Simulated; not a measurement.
Reactions of C₂H₄ClFSi (`FC(Cl)=C[SiH3]`).

Gas-phase electronic energies from the program, PBE0-D4/def2-TZVP geometries. CCSD(T)/CBS is the MP2 limit (def2-TZVPP, def2-QZVPP) plus CCSD(T) − MP2 in def2-TZVPP, frozen cores. This one scheme is used for every species. Double bonds are as drawn, so ΔE can hold a change between cis and trans. Functionals use def2-TZVPP. def2 core potentials past Kr. For Br, Ge, In, Se outer-core shells are correlated without core-valence functions, which leaves a few kJ/mol of doubt a bond. Scalar relativity is left out up to krypton. Each species was taken in one conformer, which may not be the lowest.

| reaction | PBE0-D4 (kJ/mol) | HF/CBS(def2) (kJ/mol) | MP2/CBS(def2) (kJ/mol) | ωB97M-V (kJ/mol) |
| --- | --- | --- | --- | --- |
| `F/C(Cl)=C\[SiH3]` + `C#C[SeH]` → `C#C[Se][SiH3]` + `C=C(F)Cl` | -59 | -59 | -62 | -55 |
| `F/C(Cl)=C\[SiH3]` + `[F][GeH2][SiH3]` → `[F][GeH2][SiH2][SiH3]` + `C=C(F)Cl` | -12 | 6 | 4 | 1 |
| `F/C(Cl)=C\[SiH3]` + `CC[SeH]` → `CC[Se][SiH3]` + `C=C(F)Cl` | -54 | -53 | -57 | -50 |
| `F/C(Cl)=C\[SiH3]` + `CC[O][InH2]` → `[SiH3][O][InH2]` + `CC/C=C(\F)Cl` | -150 | -179 | -167 | -156 |
| `F/C(Cl)=C\[SiH3]` + `OC(F)(F)F` → `OC(F)(F)[SiH3]` + `F/C=C(\F)Cl` | 115 | 128 | 122 | 113 |
| `F/C(Cl)=C\[SiH3]` + `O[SiH](O)Br` → `O[SiH](Br)O[SiH3]` + `C=C(F)Cl` | -88 | -120 | -98 | -96 |
| `F/C(Cl)=C\[SiH3]` + `CB(C)C` → `CB(C)C[SiH3]` + `C=C(F)Cl` | -7 | -2 | -6 | -7 |
| `F/C(Cl)=C\[SiH3]` + `CO[SiH](O)F` → `CO[SiH](F)O[SiH3]` + `C=C(F)Cl` | -88 | -123 | -96 | -95 |
| `F/C(Cl)=C\[SiH3]` + HBr → `F/C(Br)=C\[SiH3]` + HCl | 1 | 4 | -4 | 1 |
| `F/C(Cl)=C\[SiH3]` + H₂ → `C=C(F)Cl` + SiH₄ | -15 | -39 | -5 | -15 |

(1) Give the CCSD(T)/CBS values in the same order. (Best estimate.)

Largest T1 diagnostic: 0.016, for `CC[O][InH2]`.

Answers

(1) The calculation gave: -59, -3, -54, -161, 113, -98, -7, -98, -2, -14 kJ/mol.

Wall-clock times of runs on species here (2 to 16 atoms): PBE0-D4/def2-TZVPP single point (25 runs), 0.05 to 8 s each on 2 to 4 threads, plus one NVIDIA H100 GPU for one of the runs; PBE0-D4/def2-TZVP vibrational analysis (20 runs), 0.15 s to 5.3 min each on 2 to 4 threads. They ran on various AMD EPYC, Arm Neoverse and Intel Xeon processors (where recorded). Some hosts and some GPUs were shared, and the program was a development build.
